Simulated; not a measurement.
F₃Si, doublet, geometry from GFN2-xTB; the program with SVWN5/STO-3G.

A correct input:

The input:
Input:
```yaml
crystal:
  periodic: [false, false, false]
  atoms:
    - {symbol: Si, position_ang: [0.25525364, 0.24331611, 0.24315598]}
    - {symbol: F, position_ang: [-0.69074141, -0.73372896, 1.06805322]}
    - {symbol: F, position_ang: [-0.73927609, 1.06837931, -0.68429241]}
    - {symbol: F, position_ang: [1.03295628, -0.71314208, -0.76200346]}
basis:
  gaussian:
    orbitals: STO-3G
hamiltonian:
  xc: {name: SVWN5}
magnetization: {spin_polarized: true, initial_magnetization: 1}
```

It converges to -578.18451 Eh.

Edit:
```diff
 magnetization: {spin_polarized: true, initial_magnetization: 1}
+total_charge: 0.5
```

What happens when this is run?

The charge isn't a whole number. The program stops before any SCF cycle: `Error: invalid value for 'total_charge': a molecule in open space takes a whole number`.

Edit:
Input:
```diff
   atoms:
-    - {symbol: Si, position_ang: [0.25525364, 0.24331611, 0.24315598]}
-    - {symbol: F, position_ang: [-0.69074141, -0.73372896, 1.06805322]}
-    - {symbol: F, position_ang: [-0.73927609, 1.06837931, -0.68429241]}
-    - {symbol: F, position_ang: [1.03295628, -0.71314208, -0.76200346]}
+    - {symbol: Si, position_ang: [0.48235947, 0.45980081, 0.45949821]}
+    - {symbol: F, position_ang: [-1.30531209, -1.38654678, 2.01832807]}
+    - {symbol: F, position_ang: [-1.39702934, 2.01894429, -1.29312524]}
+    - {symbol: F, position_ang: [1.95200447, -1.34764322, -1.43997785]}
 basis:
```

What happens when this is run?

Coordinates in bohr were typed under position_ang. The run ends without an error, but with the wrong result: -577.62640 Eh against -578.18451 Eh for the correct input (350.2 kcal/mol). Signs: <S^2> 1.66 in place of 0.75.

Edit:
```diff
   atoms:
-    - {symbol: Si, position_ang: [0.25525364, 0.24331611, 0.24315598]}
+    - {symbol: Si, position: [0.25525364, 0.24331611, 0.24315598]}
```

Predict the outcome of the edited job.

position was typed without its unit. The program stops before any SCF cycle: `Error: invalid value for 'crystal.atoms': an atom of a molecule in open space has symbol and position_ang alone`.

Edit:
```diff
-    - {symbol: F, position_ang: [-0.69074141, -0.73372896, 1.06805322]}
+    - {symbol: F, position_ang: [-0.02854488, -0.04979741, 0.49062515]}
```

What does the program do after this edit?

Two atoms were placed far too close. The run ends without an error, but with the wrong result: -561.57571 Eh against -578.18451 Eh for the correct input (16.61 Eh).
